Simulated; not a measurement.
Reaction (ligand exchange at a Ge–S bond): `C[S][GeH2][Cl]` + `OC(F)(F)F` → `FC(F)(F)[O][GeH2][Cl]` + CH₃SH

Calculated with an electronic-structure code (gas phase, PBE0-D4/def2-TZVP geometries, no zero-point term in ΔE). CCSD(T)/CBS is the MP2 limit (def2-TZVPP, def2-QZVPP) plus CCSD(T) − MP2 in def2-TZVPP, frozen cores. This one scheme is used for every species. DFT in def2-TZVPP. B3LYP here is the variant with VWN-RPA as its local correlation; programs differ in this. For Ge outer-core shells are correlated without core-valence functions, which leaves a few kJ/mol of doubt a bond. Scalar relativity is left out up to krypton. One conformer a species, not always the lowest.

`C[S][GeH2][Cl]`:

Z-matrix (Å, degrees):
```
C
S 1 1.815
H 1 1.089 2 110.8
H 1 1.090 2 111.3 3 123.0
H 1 1.090 2 106.4 3 -118.4
Ge 2 2.193 1 99.2 3 -61.2
Cl 6 2.164 2 109.8 1 62.6
H 6 1.531 2 108.5 1 -179.6
H 6 1.535 2 111.4 1 -53.1
```

`OC(F)(F)F`:

Cartesian coordinates in Å:
```
O 0.030 -0.782 0.760
C -0.117 0.064 -0.269
F -0.668 1.227 0.104
F -0.898 -0.502 -1.169
F 1.053 0.367 -0.849
H 0.599 -0.375 1.423
```

`FC(F)(F)[O][GeH2][Cl]`:

Z-matrix (Å, degrees):
```
C
F 1 1.329
F 1 1.335 2 107.7
F 1 1.348 2 107.5 3 -114.7
O 1 1.328 2 110.0 3 122.6
Ge 5 1.801 1 124.5 2 150.3
Cl 6 2.131 5 108.4 1 60.3
H 6 1.523 5 101.9 1 176.3
H 6 1.526 5 109.2 1 -58.3
```

CH₃SH:

Cartesian coordinates in Å:
```
C 0.457 -0.104 -0.149
S -1.308 -0.421 0.068
H 0.632 0.778 -0.763
H 0.860 -0.974 -0.667
H 0.966 -0.004 0.809
H -1.606 0.725 0.701
```

(1) Is it downhill or uphill in electronic energy at CCSD(T)/CBS, and by how much? (Best estimate.)

(2) What do these levels give: r2SCAN-D4, ωB97M-V, B3LYP, MP2/def2-QZVPP, SCS-MP2/def2-QZVPP, HF/CBS(def2)? (Best estimate.)

Largest T1 diagnostic among the species: 0.011.

## Answers

(1) The program gave: Uphill: ΔE = +19.1 kJ/mol.

(2) The calculation gave: r2SCAN-D4 20.2, ωB97M-V 15.8, B3LYP 15.0, MP2/def2-QZVPP 21.2, SCS-MP2/def2-QZVPP 14.8, HF/CBS(def2) 3.4 kJ/mol.

In def2-TZVPP, CCSD(T) changes the Hartree–Fock value by +8.9 kJ/mol (the triples alone add +1.9 kJ/mol) and MP2 changes it by +13.6 kJ/mol.

Wall-clock times of runs on species here (6 to 9 atoms): PBE0-D4/def2-TZVPP single point (4 runs), 0.35 to 3.7 s each on 2 to 4 threads, plus one NVIDIA H100 GPU for one of the runs; wB97M-V/def2-TZVPP single point (4 runs), 1.1 to 13 s each on 2 to 4 threads, plus one NVIDIA H100 GPU for one of the runs; CCSD(T)/def2-QZVPP single point, 14 s on 4 threads; PBE0-D4/def2-TZVP vibrational analysis (3 runs), 7.5 s to 2.1 min each on 2 to 4 threads. They ran on AMD EPYC 7R13 or Intel Xeon 6975P-C (where recorded). Some hosts and some GPUs were shared, so the times are rough. The program was a development build.
